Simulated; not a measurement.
Polarisability of neutral rutherfordium, [Rn] 5f14 6d2 7s2, at imaginary frequency. Method: scalar-relativistic Kohn-Sham, LB94 model potential, spin-polarised, spherical densities, finite nucleus; open shells are filled with parallel spins first (spin-orbit coupling, left out, can overturn this in heavy ions); Fermi nuclear charge, rms radius 5.95 fm (estimated from 0.836 A^(1/3) + 0.57 fm); computed with a radial shooting solver on a logarithmic mesh with Libxc functionals. Response by self-consistent Sternheimer equations with the Hartree and adiabatic LDA kernel, the relativistic mass of each level held fixed and spin-orbit coupling left out.

w (hartree),alpha1(iw) (bohr^3)
0.00266,69.99
0.0143,69.34
0.0360,66.23
0.0697,59.38
0.118,49.84
0.186,38.94
0.280,28.16
0.413,19.14
0.605,12.51
0.892,7.981
1.35,4.940
2.12,2.869
3.59,1.463
6.94,0.5728
17.5,0.1285

Static values: alpha1 = 70.01 bohr^3 (10.37 angstrom^3; uncoupled 133.6). C6 = 832.4, triple-dipole C9 = 38530 atomic units. One-pole (London) frequency 4 C6 / (3 alpha1^2) = 0.226 hartree, against 0.235 for minus the highest occupied eigenvalue. Recommended static value: 112 bohr^3 (Schwerdtfeger and Nagle, 2023 table).

Timing: the calculation behind this needed 2.2 s of wall time on one thread (processor not recorded).
